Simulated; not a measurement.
Results of a calculation; reference values are marked as such.
Species: Th XLIII. Configuration: [Kr] 4d10 4f2 (the NIST ground configuration). Level of theory: Dirac Kohn-Sham, PBE, spin-unpolarised, spherical densities, finite nucleus; open shells are shared between the two j in proportion to 2j + 1; Fermi nuclear charge, rms radius 5.7848 fm (a radial shooting solver on a logarithmic mesh with Libxc functionals). Some entries of the table are withheld. Estimate them.

orbital      occ.  eigenvalue (eV)  <1/r> (bohr^-1)  <r> (bohr)
1s1/2           2        -111454.0            117.8     0.01411
2s1/2           2        -22103.78              (1)     0.05848
2p1/2           2              (2)            29.63     0.04746
2p3/2           4              (3)            22.21     0.05741
3s1/2           2        -6858.565            10.88      0.1514
3p1/2           2        -6530.306              (4)         (5)
3p3/2           4        -5734.103              (6)         (7)
3d3/2           4        -5208.477            8.728         (8)
3d5/2           6        -5044.874            8.328         (9)
4s1/2           2        -2884.329            4.957      0.3145
4p1/2           2        -2737.140            4.870      0.3107
4p3/2           4        -2498.065            4.208      0.3391
4d3/2           4        -2264.642            4.073      0.3288
4d5/2           6        -2216.823            3.937      0.3367
4f5/2    0.857143        -1931.277            3.742      0.3091
4f7/2     1.14286        -1917.162            3.692      0.3125
5s1/2           0        -1561.844            2.685      0.5612
5p1/2           0        -1493.257            2.630      0.5654
5p3/2           0        -1399.571            2.367      0.6034

Answer. 
(1) 2s1/2 <1/r> (bohr^-1): 29.65
(2) 2p1/2 eigenvalue (eV): -21381.43
(3) 2p3/2 eigenvalue (eV): -17948.99
(4) 3p1/2 <1/r> (bohr^-1): 10.79
(5) 3p1/2 <r> (bohr): 0.1423
(6) 3p3/2 <1/r> (bohr^-1): 8.845
(7) 3p3/2 <r> (bohr): 0.1597
(8) 3d3/2 <r> (bohr): 0.1379
(9) 3d5/2 <r> (bohr): 0.1431

The run behind this needed 0.19 s of wall time on one thread (processor not recorded).
